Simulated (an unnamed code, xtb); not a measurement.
One start relaxed at several levels (xtb for GFN2-xTB, else the unnamed code in def2-SVP; the unnamed code runs unrestricted): [hexachlorodisiloxane]+ (intended: bonds 6 Cl–Si, 2 O–Si), every atom displaced at random, sigma 0.10 A.

```xyz
9

Cl    -0.7609     0.5651    -2.6412
Si    -0.4891     1.1130    -0.9770
Cl     0.9657     2.6853    -0.9245
Cl    -2.0485     1.7744     0.0519
O      0.3040     0.0867    -0.1921
Si     0.4800    -1.2176     0.8734
Cl    -0.9173    -2.6439     0.1948
Cl    -0.0379    -0.7164     2.7214
Cl     2.5039    -1.6463     0.8934
```
Charge +1, spin multiplicity 2.

PBE started from a stationary point reached with GFN2-xTB; PBE0 started from a stationary point reached with GFN2-xTB. Bonds are judged by distance (1.2 times the sum of covalent radii, 1.32 for bridging hydrogen, 1.5 where pieces are held stiffly; atoms across a flat four-ring of two O, N, S or halogen bridges, and doubly bridged s-block atoms, are not joined).

The multiplicity alone is fixed; the levels may sit in different spatial states.

```json
[
 {"level": "GFN2-xTB", "first stationary point": "very flat minimum (lowest mode 2i cm⁻¹; its symmetry is not resolved)", "lowering from it (kcal/mol)": "0.0", "final structure": "same bonds", "point group": "D3", "Cl–Si bonds (Å)": "2.004 to 2.005", "O–Si bonds (Å)": "1.629", "lowest mode (cm⁻¹)": "2i", "rough cost (core-s, shared machine)": "-"},
 {"level": "PBE", "first stationary point": "very flat minimum (lowest mode 4 cm⁻¹; its symmetry is not resolved)", "lowering from it (kcal/mol)": "0.0", "final structure": "same bonds", "point group": "D3", "Cl–Si bonds (Å)": "2.050", "O–Si bonds (Å)": "1.643", "lowest mode (cm⁻¹)": "4", "rough cost (core-s, shared machine)": "900 (from a pre-relaxed start)"},
 {"level": "PBE0", "first stationary point": "very flat minimum (lowest mode 8 cm⁻¹; its symmetry is not resolved)", "lowering from it (kcal/mol)": "0.0", "final structure": "same bonds", "point group": "[?]", "Cl–Si bonds (Å)": "[?]", "O–Si bonds (Å)": "[?]", "lowest mode (cm⁻¹)": "8", "rough cost (core-s, shared machine)": "2000 (from a pre-relaxed start)"}
]
```

**Question.** Estimate the withheld PBE0 entries.

**Answer.** 
- PBE0, point group: D3d
- PBE0, Cl–Si bonds (Å): 2.031
- PBE0, O–Si bonds (Å): 1.627

GFN2-xTB: This xTB method has no spin polarisation; the multiplicity only sets the occupations.
PBE, PBE0: At the end point <S²> = 0.75.
